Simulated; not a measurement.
Program: an electronic-structure code.

input.yaml

```yaml
crystal:
  periodic: [false, false, false]
  atoms:
    - { symbol: Ge, position_ang: [-0.6957, 0.0368, -0.1129] }
    - { symbol: F, position_ang: [0.8318, -0.759, 1.1086] }
    - { symbol: H, position_ang: [-1.3671, 0.7982, -1.2718] }
    - { symbol: H, position_ang: [-1.045, 0.7372, 1.1653] }
    - { symbol: H, position_ang: [-0.9739, -1.4231, -0.3103] }
    - { symbol: H, position_ang: [1.6379, -0.2021, 0.4235] }
    - { symbol: Cl, position_ang: [1.612, 0.812, -1.0023] }
basis:
  gaussian: { orbitals: def2-SVP }
hamiltonian:
  xc: r2scan
  dispersion: d4
neb:
  order_check: false
  images: 7
  f_tol: 0.03
  max_iterations: 8
  final_atoms:
    - { symbol: Ge, position_ang: [-0.6957, 0.0368, -0.1129] }
    - { symbol: F, position_ang: [0.8318, -0.759, 1.1086] }
    - { symbol: H, position_ang: [-1.3671, 0.7982, -1.2718] }
    - { symbol: H, position_ang: [-1.045, 0.7372, 1.1653] }
    - { symbol: H, position_ang: [-0.9739, -1.4231, -0.3103] }
    - { symbol: H, position_ang: [1.6379, -0.2021, 0.4235] }
    - { symbol: Cl, position_ang: [1.612, 0.812, -1.0023] }
  initial_path: idpp
  relax_end_points: true
```

Command:

```bash
$ dft run input.yaml --threads 2 --pin off --max-ram 3072MiB --backend cpu --events-out ev --progress --plain --runs-dir out
```

Q: What happens when this is run?

A: The program refused the input.

```
Error: invalid value for `basis.gaussian`: such a run doesn't read neb.relax_end_points; remove what it names
```

Timing: the r2SCAN-D4/def2-SVP path search behind this (7 atoms in its input) lasted 0.02 s of wall time on 2 threads of Intel Xeon 6975P-C (Granite Rapids). The host was shared, and the program was a development build.
